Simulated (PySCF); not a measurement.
PySCF was given this input:
```python
from pyscf import gto, scf, dft

mol = gto.M(
    atom='''
S    -0.898809    0.026048    0.489599
S     0.897080    0.078396   -0.487181
H    -1.521883   -0.854351   -0.305643
H     1.549552   -0.816755    0.266954
''',
    basis='3-21g',
    charge=0,
    spin=0,
    verbose=4,
)

mf = dft.RKS(mol)
mf.xc = 'pbe0'
mf.kernel()
```

Question: Predict the HOMO energy from PBE0/3-21G (PySCF).

Answer: -7.68 eV

Question: Estimate the HOMO-LUMO gap that PBE0/3-21G returns for this input.

Answer: 6.59 eV

Question: Estimate the number of basis functions that PBE0/3-21G returns for this input.

Answer: 30

Question: Give the Mulliken (on the basis functions themselves) charges in atom order at the level PBE0/3-21G.

Answer: S1 -0.12, S2 -0.12, H3 0.12, H4 0.12

Question: Give the nuclear repulsion energy at the level PBE0/3-21G.

Answer: 85.5656 Eh

Question: Estimate the dipole moment that PBE0/3-21G returns for this input.

Answer: 1.97 D
